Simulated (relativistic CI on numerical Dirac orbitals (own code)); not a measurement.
# Calculated levels, Es⁴⁺

Method of calculation: Dirac-Coulomb-Breit CI, separate exchange-only KLI orbitals for each configuration, model QED, valence Slater integrals scaled by 0.8 (own radial code, finite nucleus).

CI space (outside the closed core [Rn]): 5f9.

The lowest level is 5f9 6H°_15/2, with 65 % of that term; Hund's rules for 5f9 give 6H° with J = 15/2, in agreement.

| No. | Configuration | Term | J | E (eV) | % | Landé g |
| --- | --- | --- | --- | --- | --- | --- |
| 1 | 5f9 | 6H° | 15/2 | 0.0000 | 65 | 1.274 |
| 2 | 5f9 | 4F° | 9/2 | 0.9378 | 41 | 1.281 |
| 3 | 5f9 | 6F° | 11/2 | 0.9977 | 37 | 1.299 |
| 4 | 5f9 | 6H° | 13/2 | 1.1917 | 80 | 1.247 |
| 5 | 5f9 | 4D° | 3/2 | 1.6921 | 32 | 1.184 |
| 6 | 5f9 | 6F° | 11/2 | 1.7227 | 39 | 1.297 |
| 7 | 5f9 | 6H° | 9/2 | 1.9028 | 43 | 1.166 |
| 8 | 5f9 | 6F° | 7/2 | 1.9736 | 55 | 1.287 |
| 9 | 5f9 | 2K° | 15/2 | 2.0787 | 25 | 1.092 |
| 10 | 5f9 | 6H° | 7/2 | 2.0902 | 43 | 0.971 |
| 11 | 5f9 | 6H° | 5/2 | 2.2007 | 26 | 0.839 |
| 12 | 5f9 | 6F° | 5/2 | 2.4124 | 45 | 1.069 |
| 13 | 5f9 | 6F° | 1/2 | 2.4441 | 49 | -0.175 |
| 14 | 5f9 | 4K° | 17/2 | 2.7255 | 47 | 1.106 |
| 15 | 5f9 | 4M° | 21/2 | 2.8433 | 73 | 1.114 |
| 16 | 5f9 | 4L° | 19/2 | 2.9158 | 52 | 1.106 |
| 17 | 5f9 | 4P° | 5/2 | 3.0966 | 36 | 1.357 |
| 18 | 5f9 | 4I° | 13/2 | 3.1499 | 29 | 1.064 |
| 19 | 5f9 | 6H° | 11/2 | 3.1684 | 39 | 1.206 |
| 20 | 5f9 | 6F° | 9/2 | 3.1819 | 33 | 1.192 |
| 21 | 5f9 | 6F° | 3/2 | 3.3241 | 39 | 1.418 |
| 22 | 5f9 | 4D° | 7/2 | 3.3816 | 34 | 1.325 |
| 23 | 5f9 | 4I° | 11/2 | 3.4040 | 29 | 1.039 |
| 24 | 5f9 | 4F° | 9/2 | 3.5951 | 32 | 1.096 |
| 25 | 5f9 | 4K° | 15/2 | 3.7051 | 26 | 1.026 |
| 26 | 5f9 | 4I° | 9/2 | 3.8186 | 32 | 0.937 |
| 27 | 5f9 | 4F° | 3/2 | 3.9281 | 39 | 0.894 |
| 28 | 5f9 | 4I° | 15/2 | 3.9519 | 33 | 1.061 |
| 29 | 5f9 | 4G° | 7/2 | 3.9700 | 35 | 1.031 |
| 30 | 5f9 | 4F° | 5/2 | 4.0427 | 34 | 1.077 |
| 31 | 5f9 | 4H° | 11/2 | 4.1415 | 40 | 1.117 |
| 32 | 5f9 | 2F° | 7/2 | 4.1670 | 43 | 1.178 |
| 33 | 5f9 | 2F° | 5/2 | 4.1807 | 28 | 0.993 |
| 34 | 5f9 | 4H° | 13/2 | 4.1924 | 34 | 1.119 |
| 35 | 5f9 | 4M° | 17/2 | 4.2312 | 56 | 1.044 |
| 36 | 5f9 | 2D° | 3/2 | 4.2964 | 28 | 1.053 |
| 37 | 5f9 | 4M° | 19/2 | 4.3694 | 66 | 1.082 |
| 38 | 5f9 | 4P° | 1/2 | 4.4743 | 60 | 1.486 |
| 39 | 5f9 | 4L° | 17/2 | 4.4809 | 50 | 1.071 |
| 40 | 5f9 | 6P° | 7/2 | 4.5156 | 47 | 1.402 |
| 41 | 5f9 | 6P° | 5/2 | 4.5162 | 31 | 1.177 |
| 42 | 5f9 | 4K° | 13/2 | 4.5230 | 31 | 1.057 |
| 43 | 5f9 | 4G° | 11/2 | 4.5919 | 30 | 1.114 |
| 44 | 5f9 | 4G° | 9/2 | 4.7566 | 27 | 1.041 |
| 45 | 5f9 | 4L° | 13/2 | 4.8236 | 44 | 0.950 |

Energies count from the lowest computed level; ° marks odd parity.

The mean weight of the leading LS term, summed over parents, in these 45 levels is 41 %, and that of the leading jj configuration (from the same eigenvectors) 65 %, so jj coupling describes them better and the LS labels are nominal.

One configuration and one scale for all Slater integrals: terms of lower spin can come out thousands of cm⁻¹ low, and their order can be wrong.

LS names give the leading component of a level, which can be under half, so a name can repeat, a term be missing and a line seem to break the LS rules.

Time and hardware: the calculation behind this needed 0.15 s (wall time) on one thread (processor not recorded).
